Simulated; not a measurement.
Po LX, 25 electrons, occupied as [Ar] 3d6 4s1 (not the ground configuration).

Method: non-relativistic Kohn-Sham, BLYP, spin-unpolarised, spherical densities, point nucleus; relativity is left out, which matters for an element this heavy; computed with a radial shooting solver on a logarithmic mesh with Libxc functionals.

Energy parts (eV):
part                       energy
total                  -474323.77
kinetic                 474287.26
electron-nucleus      -1009771.29
Hartree                  67405.22
exchange-correlation     -6244.96

Orbitals (lengths in bohr, moments of r in powers of bohr; <r^-3> diverges for s and p1/2):
| orbital | occ. | eigenvalue (eV) | <r> | <r^-3> | <r^2> |
|---|---|---|---|---|---|
| 1s | 2 | -86990.84 | 0.01801 | - | 0.0004334 |
| 2s | 2 | -17895.14 | 0.07529 | - | 0.006634 |
| 2p | 6 | -17416.68 | 0.06355 | 21350 | 0.004879 |
| 3s | 2 | -6832.601 | 0.1819 | - | 0.03759 |
| 3p | 6 | -6623.360 | 0.1721 | 5211 | 0.03410 |
| 3d | 6 | -6259.445 | 0.1486 | 943.8 | 0.02548 |
| 4s | 1 | -3562.803 | 0.3428 | - | 0.1319 |

The highest occupied level is 4s at -3562.8 eV. The density falls to 0.001 e/bohr^3 at r = 0.78 bohr. Summed over all electrons, <r^2> = 0.6080 bohr^2, which gives a Langevin (diamagnetic) susceptibility term of -0.482 x 10^-6 cm^3/mol. The electron density at the nucleus is 4.268e+05 e/bohr^3. Virial ratio -V/T = 2.00008.

Timing: the run behind this took 0.08 s of wall time on one thread (processor not recorded).
